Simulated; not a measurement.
The numbers below are computed, except where a source is named.
All-electron atom: Mt in [Rn] 5f14 6d7 7s2 (a chosen configuration; the ground configuration is not known). Code: a radial shooting solver on a logarithmic mesh with Libxc functionals. Model: scalar-relativistic Kohn-Sham, XLYP, spin-polarised, spherical densities, finite nucleus; open shells are filled with parallel spins first (spin-orbit coupling, left out, can overturn this in heavy ions); Fermi nuclear charge, rms radius 6.02 fm (estimated from 0.836 A^(1/3) + 0.57 fm).

Local quantities along the radius. ELF = 1/(1 + alpha^2) is the electron localisation function; alpha = (tau - tau_W)/tau_unif compares the Pauli kinetic energy density with that of the uniform gas (summed over spins). tau is taken from the large components.

r (bohr),ELF,alpha
0.000631,1.000,0.01323
0.0007405,1.000,0.01468
0.000862,1.000,0.01634
0.001012,1.000,0.01847
0.001187,1.000,0.02112
0.001382,0.999,0.02427
0.001622,0.999,0.02850
0.001903,0.999,0.03403
0.002216,0.998,0.04099
0.0026,0.997,0.05090
0.003027,0.996,0.06395
0.003552,0.993,0.08351
0.004168,0.988,0.1124
0.004853,0.977,0.1535
0.005695,0.954,0.2200
0.006683,0.905,0.3248
0.00778,0.814,0.4785
0.00913,0.661,0.7167
0.01063,0.496,1.008
0.01247,0.372,1.299
0.01464,0.334,1.411
0.01704,0.381,1.275
0.02,0.502,0.9966
0.02328,0.634,0.7592
0.02732,0.729,0.6103
0.03206,0.753,0.5731
0.03732,0.702,0.6510
0.0438,0.561,0.8842
0.05139,0.399,1.228
0.05983,0.350,1.364
0.07021,0.449,1.108
0.08174,0.607,0.8046
0.09592,0.695,0.6630
0.1126,0.644,0.7437
0.131,0.467,1.068
0.1538,0.335,1.410
0.1805,0.433,1.144
0.2101,0.626,0.7736
0.2465,0.706,0.6454
0.287,0.626,0.7728
0.3368,0.392,1.246
0.3953,0.296,1.543
0.4601,0.471,1.060
0.54,0.637,0.7555
0.6286,0.626,0.7722
0.7377,0.531,0.9397
0.8657,0.457,1.089
1.008,0.462,1.080
1.183,0.504,0.9922
1.388,0.512,0.9756
1.616,0.480,1.041
1.896,0.446,1.114
2.207,0.439,1.131
2.59,0.438,1.134
3.04,0.406,1.209
3.539,0.329,1.429
4.153,0.208,1.951
4.873,0.095,3.094
5.673,0.031,5.564
6.658,0.006,12.37
7.751,0.001,32.41
9.096,0.000,111.5

On this mesh the ELF has minima near r = 0.015, 0.060, 0.15, 0.40, 0.87 bohr, which separate the shells, and maxima near 0.032 (0.75), 0.096 (0.69), 0.25 (0.71), 0.54 (0.64), 1.4 (0.51).

Cost: the run behind this took 0.83 s (wall time) on one thread of Intel Xeon Platinum 8259CL. The host was shared with other jobs.
